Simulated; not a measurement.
The gradient vanishes at this geometry of [disilylmethane]+ (point group C2v).

```xyz
11

Si     1.3194     0.8245     0.0296
C      0.2721    -0.8533    -0.1465
Si    -1.5497    -0.1016     0.0947
H      2.5844     0.0533    -0.1721
H      0.9786     1.7415    -1.0655
H      1.1477     1.3798     1.3780
H      0.5192    -1.5664     0.6398
H      0.3956    -1.3023    -1.1318
H     -1.8518     0.8348    -0.9953
H     -1.6827     0.4573     1.4460
H     -2.1327    -1.4679    -0.0769
```
Charge +1, spin multiplicity 2.

Question: Minimum or saddle, according to B3LYP (VWN5)/def2-TZVP, unrestricted?

Answer: First-order saddle, 93i cm⁻¹. Harmonic wavenumbers (cm⁻¹): 93i, 166, 183, 371, 434, 444, 476, 548, 677, 704, 802, 812, 871, 872, 878, 878, 948, 955, 1405, 2112, 2128, 2298, 2306, 2324, 2330, 3085, 3162. The lowest imaginary mode moves mainly H4, H11, H6, H9, H5. Stepping along it and relaxing lowers the energy by 1.08 kJ/mol: the bonds are kept (that point against this one: another conformation, H–Si–C–Si torsions 44/82/161° against 63/64/180°), and the point group is then C2 (minimum). At this point <S²> = 0.76.
